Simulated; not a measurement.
The same ligand exchange along the group B, Al, Ga, In.

Gas-phase electronic energies from the program, PBE0-D4/def2-TZVP geometries. CBS: MP2 limit from def2 TZ/QZ plus the TZ coupled-cluster correction, frozen cores. This one scheme is used for every species. For Ga, Se outer-core shells are correlated without core-valence functions, which leaves a few kJ/mol of doubt a bond. Scalar relativity is left out up to krypton. One conformer a species, not always the lowest.

Problem. Order these by ΔE at CCSD(T)/CBS, lowest first. (An estimate is asked.)
A. `C[Se]B(F)F` + `[SiH3][SeH]` → `C[Se][Se][SiH3]` + `FBF`
B. `C[Se][Ga]([F])[F]` + `[SiH3][SeH]` → `C[Se][Se][SiH3]` + `[F][GaH][F]`
C. `C[Se][Al]([F])[F]` + `[SiH3][SeH]` → `C[Se][Se][SiH3]` + `[F][AlH][F]`

Solution. A (+34.1 kJ/mol), B (+76.9 kJ/mol), C (+90.3 kJ/mol).

Largest T1 diagnostic: 0.015, for `[F][GaH][F]`.

Wall times of runs on species here: PBE0-D4/def2-TZVP vibrational analysis (8 runs), 9 s to 3 min each. They ran on 2 to 4 threads of Arm Neoverse V1 or Arm Neoverse V2 (where recorded). Some shared hosts; development build.
